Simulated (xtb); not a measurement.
Intended: HIn, charge +1, doublet, at the geometry of the source list (GFN-xTB shapes and energies of metal compounds can be far from the true ones) (a state made from the parent by changing its charge; the spin is typed, not shown lowest), GFN2-xTB (xtb).

The xtb input:
```
$ xtb mol.xyz --gfn 2 --chrg 1 --uhf 1 --json

# file mol.xyz
2

In    1.03556992    0.31407248   -1.51423754
H    -1.03556992   -0.31407248    1.51423754
```

It wrote (shortened):

```
   ID    Z sym.   atoms
    1   49 In     1
    2    1 H      2

           -------------------------------------------------
          |                Calculation Setup                |
           -------------------------------------------------

molecular fragmentation (1/2 indicates fragments):
12
# atoms in fragment 1/2:     1     1
 fragment masses (1/2) :      114.82        1.01
CMA distance (Bohr)    :   7.034
constraining FC (au)   :  0.0500

           -------------------------------------------------
          |                 G F N 2 - x T B                 |
           -------------------------------------------------

          ...................................................
          :                      SETUP                      :
          :.................................................:
          :  # basis functions                  11          :
          :  # atomic orbitals                  10          :
          :  # shells                            4          :
          :  # electrons                         3          :
          :  max. iterations                   250          :
          :  Hamiltonian                  GFN2-xTB          :
          :  restarted?                      false          :
          :  GBSA solvation                  false          :
          :  PC potential                    false          :
          :  electronic temp.          300.0000000     K    :
          :  accuracy                    1.0000000          :
          :  -> integral cutoff          0.2500000E+02      :
          :  -> integral neglect         0.1000000E-07      :
          :  -> SCF convergence          0.1000000E-05 Eh   :
          :  -> wf. convergence          0.1000000E-03 e    :
          :  Broyden damping             0.4000000          :
          :  net charge                          1          :
          :  unpaired electrons                  1          :
          ...................................................

 iter      E             dE          RMSdq      gap      omega  full diag
   1     -1.2401187 -0.124012E+01  0.219E+01    4.64       0.0  T
   2     -1.2416871 -0.156835E-02  0.108E+01    4.44       1.0  T
   3     -1.2420712 -0.384133E-03  0.118E+00    3.62       1.0  T
   4     -1.2421097 -0.385208E-04  0.255E-01    3.27       1.0  T
   5     -1.2421104 -0.649319E-06  0.121E-01    3.29       1.0  T
   6     -1.2421106 -0.190568E-06  0.642E-03    3.29      11.0  T
[...]
         :: total energy              -1.242110584893 Eh    ::
[...]
         2        1.0000           -0.5566071             -15.1460 (HOMO)
         3                         -0.4357748             -11.8580 (LUMO)
         4                         -0.4351892             -11.8421
         5                         -0.4351892             -11.8421
         6                         -0.2736199              -7.4456
         7                         -0.2736199              -7.4456
         8                         -0.2689696              -7.3190
         9                         -0.2689696              -7.3190
        10                         -0.2073908              -5.6434
      -------------------------------------------------------------
                  HL-Gap            0.1208323 Eh            3.2880 eV
             Fermi-level           -0.5822501 Eh          -15.8438 eV

     #   Z          covCN         q      C6AA      α(0)
     1  49 In       0.000     0.900   671.404    67.829
     2   1 H        0.000     0.100     4.455     3.859

 Mol. C6AA /au·bohr⁶  :        780.929401
 Mol. C8AA /au·bohr⁸  :     103780.531384
 Mol. α(0) /au        :         71.688078

Wiberg/Mayer (AO) data.
largest (>0.10) Wiberg bond orders for each atom

 ---------------------------------------------------------------------------
     #   Z sym  total        # sym  WBO       # sym  WBO       # sym  WBO
 ---------------------------------------------------------------------------
     1  49 In   0.179 --     2 H    0.179
     2   1 H    0.179 --     1 In   0.179
 ---------------------------------------------------------------------------

molecular dipole:
                 x           y           z       tot (Debye)
 q only:        1.567       0.475      -2.291
   full:        1.682       0.510      -2.459       7.681
molecular quadrupole (traceless):
                xx          xy          yy          xz          yz          zz
 q only:       -0.441       1.742      -5.657      -8.400      -2.547       6.097
  q+dip:       -0.513       2.028      -6.584      -9.777      -2.965       7.097
   full:       -0.426       1.685      -5.470      -8.122      -2.463       5.896

           -------------------------------------------------
          | TOTAL ENERGY               -1.242110584893 Eh   |
          | GRADIENT NORM               0.010286743597 Eh/α |
          | HOMO-LUMO GAP               3.288014568664 eV   |
           -------------------------------------------------

normal termination of xtb
```

Problem. What went wrong, and how is it mended?

Solution. Coordinates in bohr were typed where the program reads ångström. The run ends without an error, but with the wrong result: -1.24211 Eh against -1.24539 Eh for the correct input (2.06 kcal/mol). Signs: gap 3.29 eV in place of 5.70 eV; gradient norm 0.010 Eh/bohr in place of 0.022 Eh/bohr. Mend: convert the coordinates to ångström or declare the unit.
```diff
-In    1.03556992    0.31407248   -1.51423754
-H    -1.03556992   -0.31407248    1.51423754
+In     0.54800000     0.16620000    -0.80130000
+H     -0.54800000    -0.16620000     0.80130000
```
